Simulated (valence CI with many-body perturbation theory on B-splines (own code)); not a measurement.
Values are calculated unless marked as measured or tabulated.
Energy levels of Po II

Method: valence CI with perturbative core correlation (CI+MBPT): five valence electrons over a frozen Dirac-Fock core [Xe] 4f14 5d10, a basis of 9 s, 9 p, 8 d, 6 f, 3 g, 1 h functions for each j, with the one-electron correlation potential Σ1, the two-electron term Σ2, the three-electron term Σ3, Breit, model QED; selected CI, second order for the rest, scaled by the run's own slope (own B-spline code, finite nucleus).

Mean errors against measured p-block spectra of neutral and singly charged atoms are about 60 cm⁻¹ for light ones, 150 cm⁻¹ for heavy ones and 200 to 350 for 6p and 7p shells, the worst levels three or four times that. Among the levels kept, up to 1000 cm⁻¹ of a level comes from second order outside the variational space, and about a tenth of that is noise between levels of different J, which matters for small intervals.

Levels 1 to 45 of 51, with energies above the lowest level, (6s^2 6p1/2^2 6p3/2) J=3/2. "Leading %" is the weight of the configuration and term that name the level; weights of strongly mixed levels are sums over their largest components and can fall short. In the jj column 3d3/2^4 stands for four electrons in 3d with j = 3/2.

```
No.  Configuration  Term    J  E (cm⁻¹)  Leading %     Second component                     Leading jj
  1        6s2.6p3   4S°  3/2       0.0         48     31 % 6s2.6p3 2P°      6s^2 6p1/2^2 6p3/2 (88 %)
  2        6s2.6p3   2D°  3/2     16995         53     38 % 6s2.6p3 4S°      6s^2 6p1/2 6p3/2^2 (89 %)
  3        6s2.6p3   2D°  5/2     22059         95                           6s^2 6p1/2 6p3/2^2 (95 %)
  4        6s2.6p3   2P°  1/2     29790         95                           6s^2 6p1/2 6p3/2^2 (95 %)
  5        6s2.6p3   2P°  3/2     47182         59     25 % 6s2.6p3 2D°            6s^2 6p3/2^3 (92 %)
  6     6s2.6p2.7s    4P  1/2     62152         56   20 % 6s2.6p2.7s 2P         6s^2 6p1/2^2 7s (92 %)
  7     6s2.6p2.6d    4F  3/2     72389         39   18 % 6s2.6p2.6d 2D      6s^2 6p1/2^2 6d3/2 (89 %)
  8     6s2.6p2.6d    4F  5/2     75163         21   20 % 6s2.6p2.6d 4D      6s^2 6p1/2^2 6d5/2 (84 %)
  9     6s2.6p2.7p   4D°  1/2     77917         43  33 % 6s2.6p2.7p 2P°      6s^2 6p1/2^2 7p1/2 (92 %)
 10     6s2.6p2.7s    4P  3/2     80435         84    9 % 6s2.6p2.7s 2P     6s^2 6p1/2 6p3/2 7s (94 %)
 11     6s2.6p2.7s    2P  1/2     81838         62   27 % 6s2.6p2.7s 4P     6s^2 6p1/2 6p3/2 7s (89 %)
 12     6s2.6p2.7p   4D°  3/2     82417         25  21 % 6s2.6p2.7p 4P°      6s^2 6p1/2^2 7p3/2 (92 %)
 13     6s2.6p2.7s    2D  5/2     84756         48   46 % 6s2.6p2.7s 4P     6s^2 6p1/2 6p3/2 7s (91 %)
 14     6s2.6p2.7s    2D  3/2     85747         44   34 % 6s2.6p2.7s 2P     6s^2 6p1/2 6p3/2 7s (80 %)
 15         6s.6p4    4P  5/2     87773         40   20 % 6s2.6p2.6d 4P      6s 6p1/2^2 6p3/2^2 (44 %)
 16     6s2.6p2.6d    2P  3/2     89839         34   28 % 6s2.6p2.6d 4F  6s^2 6p1/2 6p3/2 6d3/2 (70 %)
 17     6s2.6p2.6d    2F  5/2     91583         52   36 % 6s2.6p2.6d 4F  6s^2 6p1/2 6p3/2 6d3/2 (86 %)
 18     6s2.6p2.6d    4F  7/2     91848         58   29 % 6s2.6p2.6d 4D  6s^2 6p1/2 6p3/2 6d5/2 (90 %)
 19     6s2.6p2.6d    4D  1/2     92228         70   13 % 6s2.6p2.6d 2P  6s^2 6p1/2 6p3/2 6d3/2 (90 %)
 20     6s2.6p2.6d    4D  3/2     93842         38   21 % 6s2.6p2.6d 4P  6s^2 6p1/2 6p3/2 6d5/2 (71 %)
 21     6s2.6p2.8s    4P  1/2     94692         26   14 % 6s2.6p2.6d 4P         6s^2 6p1/2^2 8s (48 %)
 22     6s2.6p2.6d    2F  7/2     94864         42   19 % 6s2.6p2.6d 4D  6s^2 6p1/2 6p3/2 6d3/2 (66 %)
 23     6s2.6p2.6d    2D  5/2     95421         27   21 % 6s2.6p2.6d 4D  6s^2 6p1/2 6p3/2 6d5/2 (79 %)
 24     6s2.6p2.6d    4P  3/2     95675         20   17 % 6s2.6p2.6d 2D  6s^2 6p1/2 6p3/2 6d3/2 (60 %)
 25     6s2.6p2.8s    4P  1/2     95947         23   19 % 6s2.6p2.6d 4P         6s^2 6p1/2^2 8s (41 %)
 26     6s2.6p2.6d    4F  9/2     96003         51   43 % 6s2.6p2.6d 2G  6s^2 6p1/2 6p3/2 6d5/2 (90 %)
 27     6s2.6p2.7p   2S°  1/2     96658         35  31 % 6s2.6p2.7p 4D°  6s^2 6p1/2 6p3/2 7p1/2 (87 %)
 28     6s2.6p2.7p   4D°  3/2     97765         54  16 % 6s2.6p2.7p 2D°  6s^2 6p1/2 6p3/2 7p1/2 (91 %)
 29     6s2.6p2.6d    4D  5/2     98619         14   14 % 6s2.6p2.6d 2F  6s^2 6p1/2 6p3/2 6d3/2 (48 %)
 30     6s2.6p2.7d    4F  3/2     99679         26   23 % 6s2.6p2.7d 2D      6s^2 6p1/2^2 7d3/2 (70 %)
 31     6s2.6p2.7p   4D°  5/2    100390         35  15 % 5f.6s2.6p2 4G°      5f5/2 6s^2 6p1/2^2 (42 %)
 32     5f.6s2.6p2   2F°  7/2    100962         24  19 % 5f.6s2.6p2 4D°      5f7/2 6s^2 6p1/2^2 (89 %)
 33     6s2.6p2.7p   4D°  5/2    101026         33  22 % 6s2.6p2.7p 4P°  6s^2 6p1/2 6p3/2 7p3/2 (68 %)
 34     6s2.6p2.8p   4D°  1/2    101261         41  34 % 6s2.6p2.8p 2P°      6s^2 6p1/2^2 8p1/2 (90 %)
 35     6s2.6p2.7p   2D°  3/2    101544         46  32 % 6s2.6p2.7p 4S°  6s^2 6p1/2 6p3/2 7p3/2 (74 %)
 36     6s2.6p2.7p   2D°  5/2    101794         29  21 % 6s2.6p2.7p 2F°  6s^2 6p1/2 6p3/2 7p1/2 (61 %)
 37     6s2.6p2.7p   4P°  1/2    101989         49  28 % 6s2.6p2.7p 2P°  6s^2 6p1/2 6p3/2 7p3/2 (87 %)
 38     6s2.6p2.6d    2F  7/2    102194         44   38 % 6s2.6p2.6d 2G  6s^2 6p1/2 6p3/2 6d5/2 (68 %)
 39     6s2.6p2.6d    2P  1/2    102513         64    9 % 6s2.6p2.6d 4D  6s^2 6p1/2 6p3/2 6d5/2 (53 %)
 40     6s2.6p2.8p   4P°  3/2    102741         15  15 % 6s2.6p2.8p 2D°      6s^2 6p1/2^2 8p3/2 (65 %)
 41     6s2.6p2.6d    2D  3/2    103140         47    9 % 6s2.6p2.6d 2P  6s^2 6p1/2 6p3/2 6d5/2 (63 %)
 42     6s2.6p2.6d    2D  5/2    103388         20   12 % 6s2.6p2.7d 4D      6s^2 6p1/2^2 7d5/2 (47 %)
 43         6s.6p4    4P  5/2    103973         31   20 % 6s2.6p2.6d 2D  6s^2 6p1/2 6p3/2 6d5/2 (45 %)
 44     6s2.6p2.7p   4P°  3/2    104100         26  22 % 6s2.6p2.7p 2P°  6s^2 6p1/2 6p3/2 7p1/2 (59 %)
 45     6s2.6p2.7p   2F°  7/2    105164         46  44 % 6s2.6p2.7p 4D°  6s^2 6p1/2 6p3/2 7p3/2 (88 %)
```

Where two levels of one J and parity lie close, their mixing, g and order are uncertain.

The ionisation energy to 6s2.6p2 3P_0 of the next ion comes out as 16.116 eV (NIST: 19.3 ± 1.7 eV (semi-empirical)). All 51 levels together are meant to be complete up to 110164 cm⁻¹.

The calculation behind this took 11 min on one thread of Intel Xeon at 2.3 GHz. The host was shared with other jobs, which can slow a run.
